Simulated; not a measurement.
BH6NSSi, SMILES `[SiH3]NBS`. The species carries charge 0 and has multiplicity 1.

Z-matrix (Å, degrees):
```
Si
N 1 1.741
H 1 1.487 2 110.5
H 1 1.480 2 107.5 3 120.4
H 1 1.487 2 110.6 3 -119.2
B 2 1.405 1 126.0 3 -120.8
H 2 1.012 1 116.6 3 59.2
S 6 1.812 2 120.2 1 -179.9
H 6 1.194 2 120.1 1 0.1
H 8 1.340 6 96.5 2 -180.0
```

Q: List the harmonic frequencies (cm⁻¹, unscaled) at PBE0-D4/def2-TZVP. (Estimate.)

A: The calculation gave: 66, 112, 181, 295, 339, 616, 651, 730, 757, 817, 860, 889, 937, 948, 975, 1084, 1234, 1404, 2218, 2223, 2262, 2638, 2736, 3580.

Q: Is this a minimum?

A: Yes, all 24 modes are real.

Q: Give the ideal-gas thermochemistry at 298.15 K and 1 bar (rigid rotor, harmonic oscillator; point group Cs, symmetry number 1).

A: Zero-point energy 170.8 kJ/mol; H(298) − E = 190.6 kJ/mol; entropy 335.8 J/(mol·K), of which translation 165.1, rotation 109.0, vibration 61.7; G(298) − E = 90.5 kJ/mol. Modes under 100 cm⁻¹ are hindered rotations or soft bends, so the harmonic entropy is rough.

Q: And at 400, 500, 600, 800 and 1000 K?

A: 
```csv
T (K),H − E (kJ/mol),S (J/mol/K),G − E (kJ/mol)
400,201.9,368.4,54.6
500,215.0,397.5,16.3
600,229.5,424.0,-24.8
800,262.0,470.5,-114.4
1000,297.8,510.4,-212.6
```

Wall times of runs on this molecule (10 atoms): PBE0-D4/def2-TZVP relaxation, 38 s; PBE0-D4/def2-TZVP vibrational analysis, 2.9 min. They ran on 2 threads of Arm Neoverse V1. The hosts were shared, and the program was a development build.
